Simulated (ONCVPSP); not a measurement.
gold: ONCV pseudisation with BLYP, scalar-relativistic reference atom.

Input for ONCVPSP 4.0.1:

```
# ATOM AND REFERENCE CONFIGURATION
# atsym  z   nc   nv     iexc    psfile
  Au 79.00   10    3  -106131      upf
#
#   n    l    f
    1    0    2.00
    2    0    2.00
    2    1    6.00
    3    0    2.00
    3    1    6.00
    3    2   10.00
    4    0    2.00
    4    1    6.00
    4    2   10.00
    4    3   14.00
    5    0    2.00
    5    1    6.00
    5    2    8.00
#
# PSEUDOPOTENTIAL AND OPTIMIZATION
# lmax
    2
#
#   l,   rc,      ep,       ncon, nbas, qcut
    0    1.05    0.00    3    7    6.30
    1    1.55    0.00    4    9    9.30
    2    1.90    0.00    3    7    7.30
#
# LOCAL POTENTIAL
# lloc, lpopt,  rc(5),   dvloc0
    4    2    1.00    0.00
#
# VANDERBILT-KLEINMAN-BYLANDER PROJECTORs
# l, nproj, debl
    0    1    2.50
    1    2    1.90
    2    2    1.40
#
# MODEL CORE CHARGE
# icmod, fcfact, rcfact
    0    0.00    0.00
#
# LOG DERIVATIVE ANALYSIS
# epsh1, epsh2, depsh
   -7.00    5.00    0.04
#
# OUTPUT GRID
# rlmax, drl
    6.00    0.01
#
# TEST CONFIGURATIONS
# ncnf
    4
# nvcnf
#   n    l    f
    4
    5    0    2.00
    5    1    6.00
    5    2   10.00
    6    0    1.00
#
    3
    5    0    2.00
    5    1    6.00
    5    2   10.00
#
    3
    5    0    2.00
    5    1    6.00
    5    2    9.00
#
    4
    5    0    2.00
    5    1    6.00
    5    2   10.00
    6    0    0.50
#
```

Command:

```bash
oncvpsp.x < Au.dat > Au.out
```

Resulting log (shortened: citation, most of the input echo, consistency checks and plot data are left out):

```
ONCVPSP  (Optimized Norm-Conservinng Vanderbilt PSeudopotential)
scalar-relativistic version 4.0.1

#   n    l    f        energy (Ha)
    1    0    2.00    -2.9705626E+03
    2    0    2.00    -5.2522896E+02
    2    1    6.00    -4.5418645E+02
    3    0    2.00    -1.2498645E+02
    3    1    6.00    -1.0438648E+02
    3    2   10.00    -8.2400346E+01
    4    0    2.00    -2.8170423E+01
    4    1    6.00    -2.1417098E+01
    4    2   10.00    -1.3316174E+01
    4    3   14.00    -4.3220868E+00
    5    0    2.00    -5.3137767E+00
    5    1    6.00    -3.5109864E+00
    5    2    8.00    -1.4881980E+00

Reference configufation results
  iterations    25
  all-electron total energy (Ha)   -1.90105191D+04

Begin loop to  construct optimized pseudo wave functions
and semi-local pseudopoentials for all angular momenta

Calculating optimized projector #   1

 for l=   0

    Fraction of norm inside rc  0.697179
    Optimizing pswf for qcut=   6.31 a_B^-1,  ecut=  19.92 Ha
    Residual kinetic energy error=  2.90D-02 Ha

    Energy error per electron        Cutoff
         Ha          eV             Ha
         0.01000     0.27211       43.15
         0.00100     0.02721      129.84

WARNING wellstate: negative energy specified for n= 6 l=  1
WARNING scattering state with energy  0.25000000
WARNING will be used for the first projector

   Wellstate for l =  1  n =  7
     eigenvalue =   0.2500
     asymptotic potential =   0.7500
     half-point radius =  2.6343

Calculating optimized projector #   1

 for l=   1

    Fraction of norm inside rc  0.907082
    Optimizing pswf for qcut=   9.31 a_B^-1,  ecut=  43.35 Ha
    Residual kinetic energy error=  5.25D-07 Ha

    Energy error per electron        Cutoff
         Ha          eV             Ha
         0.01000     0.27211       13.38
         0.00100     0.02721       27.92
         0.00010     0.00272       33.89
         0.00001     0.00027       38.15

Calculating optimized projector #   2

 for l=   1

    Fraction of norm inside rc  0.030435
    Optimizing pswf for qcut=   9.31 a_B^-1,  ecut=  43.35 Ha
    Residual kinetic energy error=  6.14D-07 Ha

    Energy error per electron        Cutoff
         Ha          eV             Ha
         0.01000     0.27211        9.47
         0.00100     0.02721       22.85
         0.00010     0.00272       32.16
         0.00001     0.00027       37.54

WARNING wellstate: negative energy specified for n= 6 l=  2
WARNING scattering state with energy  0.25000000
WARNING will be used for the first projector

   Wellstate for l =  2  n =  7
     eigenvalue =   0.2500
     asymptotic potential =   0.7500
     half-point radius =  4.5563

Calculating optimized projector #   1

 for l=   2

    Fraction of norm inside rc  0.820148
    Optimizing pswf for qcut=   7.29 a_B^-1,  ecut=  26.57 Ha
    Residual kinetic energy error=  1.91D-06 Ha

    Energy error per electron        Cutoff
         Ha          eV             Ha
         0.01000     0.27211       15.48
         0.00100     0.02721       19.27
         0.00010     0.00272       22.27
         0.00001     0.00027       24.99

Calculating optimized projector #   2

 for l=   2

    Fraction of norm inside rc  0.051691
    Optimizing pswf for qcut=   7.29 a_B^-1,  ecut=  26.57 Ha
    Residual kinetic energy error=  1.17D-06 Ha

    Energy error per electron        Cutoff
         Ha          eV             Ha
         0.01000     0.27211       12.90
         0.00100     0.02721       17.64
         0.00010     0.00272       21.37
         0.00001     0.00027       24.23

Construct Vanderbilt / Kleinmman-Bylander projectors

B matrix Hermiticity error, ll=   1
   1   2   -4.1306E-04

  Orthonormal projector coefficients  8.2794E+00  1.8767E+00

B matrix Hermiticity error, ll=   2
   1   2   -1.5930E-04

  Orthonormal projector coefficients  7.2702E+00  1.7881E+00

Pseudoatom total energy -133.933859

Diagnostic tests using Vanderbilt-Kleinman-Bylander pseudopotentials
  1 or more projectors used as specified by nproj input data

   l    rcore       rmatch      e in        delta e   norm test  slope test

   0   1.0550770   1.0871114  -5.3137767   0.0004077   0.9999828   1.0001968

   1   1.5565136   1.6037727  -3.5109864  -0.0000011   1.0002150   1.0002229
   1   1.5565136   1.6037727   0.2500000   0.0000677   1.0004032   1.0004032

   2   1.9075865   1.9655050  -1.4881980  -0.0000077   1.0000970   1.0001059
   2   1.9075865   1.9655050   0.2500000   0.0000537   1.0003310   1.0003310

 Testing for bound ghosts
   n   l    E NL Schr. Eq   E Basis Diag.   E Cutoff

   1   0       -5.313369       -5.312581    113.78

   2   1       -3.510987       -3.510986    163.78

   3   2       -1.488206       -1.488148     71.18

 Testing for highly-localized positive-energy ghosts
       l    <radius>/rc     E Basis Diag.   E Cutoff

Test configuration 0

   n   l     f        eae           eps        diff
   1   0  2.0000-2970.56259884
   2   0  2.0000 -525.22896160
   2   1  6.0000 -454.18644514
   3   0  2.0000 -124.98644929
   3   1  6.0000 -104.38648334
   3   2 10.0000  -82.40034609
   4   0  2.0000  -28.17042343
   4   1  6.0000  -21.41709820
   4   2 10.0000  -13.31617419
   4   3 14.0000   -4.32208675
   5   0  2.0000   -5.31377674   -5.31336904    4.08D-04
   5   1  6.0000   -3.51098638   -3.51098748   -1.11D-06
   5   2  8.0000   -1.48819800   -1.48820572   -7.71D-06

    Total energies and differences
      AE_ref= -1.90105191D+04  AE_tst= -1.90105191D+04  dif=  0.00D+00
      PS_ref= -1.33933859D+02  PS_tst= -1.33933859D+02  dif=  0.00D+00
      PSP excitation error=  0.00D+00

Test configuration 1

   n   l     f        eae           eps        diff
   1   0  2.0000-2969.21230015
   2   0  2.0000 -523.87835631
   2   1  6.0000 -452.83580583
   3   0  2.0000 -123.63871936
   3   1  6.0000 -103.03876656
   3   2 10.0000  -81.05216621
   4   0  2.0000  -26.82450695
   4   1  6.0000  -20.07136181
   4   2 10.0000  -11.97063637
   4   3 14.0000   -2.97765936
   5   0  2.0000   -3.98225628   -3.96705801    1.52D-02
   5   1  6.0000   -2.19385112   -2.18014054    1.37D-02
   5   2 10.0000   -0.24862966   -0.23908431    9.55D-03
   6   0  1.0000   -0.21225492   -0.23335255   -2.11D-02

    Total energies and differences
      AE_ref= -1.90105191D+04  AE_tst= -1.90128834D+04  dif= -2.36D+00
      PS_ref= -1.33933859D+02  PS_tst= -1.36325953D+02  dif= -2.39D+00
      PSP excitation error=  2.78D-02

Test configuration 2

   n   l     f        eae           eps        diff
   1   0  2.0000-2969.52654280
   2   0  2.0000 -524.18978464
   2   1  6.0000 -453.14729089
   3   0  2.0000 -123.95082357
   3   1  6.0000 -103.35087699
   3   2 10.0000  -81.36402314
   4   0  2.0000  -27.13709581
   4   1  6.0000  -20.38394505
   4   2 10.0000  -12.28313288
   4   3 14.0000   -3.29023041
   5   0  2.0000   -4.29627927   -4.29588753    3.92D-04
   5   1  6.0000   -2.50945710   -2.50912777    3.29D-04
   5   2 10.0000   -0.56031455   -0.56055822   -2.44D-04

    Total energies and differences
      AE_ref= -1.90105191D+04  AE_tst= -1.90125355D+04  dif= -2.02D+00
      PS_ref= -1.33933859D+02  PS_tst= -1.35951053D+02  dif= -2.02D+00
      PSP excitation error=  8.07D-04

Test configuration 3

   n   l     f        eae           eps        diff
   1   0  2.0000-2970.01299482
   2   0  2.0000 -524.67758311
   2   1  6.0000 -453.63505924
   3   0  2.0000 -124.43756215
   3   1  6.0000 -103.83760801
   3   2 10.0000  -81.85099415
   4   0  2.0000  -27.62320600
   4   1  6.0000  -20.87001648
   4   2 10.0000  -12.76919634
   4   3 14.0000   -3.77592028
   5   0  2.0000   -4.77707122   -4.77670868    3.63D-04
   5   1  6.0000   -2.98383908   -2.98367094    1.68D-04
   5   2  9.0000   -1.00050967   -1.00074933   -2.40D-04

    Total energies and differences
      AE_ref= -1.90105191D+04  AE_tst= -1.90117596D+04  dif= -1.24D+00
      PS_ref= -1.33933859D+02  PS_tst= -1.35174802D+02  dif= -1.24D+00
      PSP excitation error=  4.33D-04

Test configuration 4

   n   l     f        eae           eps        diff
   1   0  2.0000-2969.36342663
   2   0  2.0000 -524.02819334
   2   1  6.0000 -452.98566805
   3   0  2.0000 -123.78889902
   3   1  6.0000 -103.18894918
   3   2 10.0000  -81.20222766
   4   0  2.0000  -26.97493155
   4   1  6.0000  -20.22178617
   4   2 10.0000  -12.12102356
   4   3 14.0000   -3.12809200
   5   0  2.0000   -4.13347643   -4.12516078    8.32D-03
   5   1  6.0000   -2.34591237   -2.33846824    7.44D-03
   5   2 10.0000   -0.39922123   -0.39434351    4.88D-03
   6   0  0.5000   -0.34666820   -0.37342429   -2.68D-02

    Total energies and differences
      AE_ref= -1.90105191D+04  AE_tst= -1.90127441D+04  dif= -2.23D+00
      PS_ref= -1.33933859D+02  PS_tst= -1.36174662D+02  dif= -2.24D+00
      PSP excitation error=  1.58D-02
```

The run took about 5.1 s on one core of a shared server CPU.
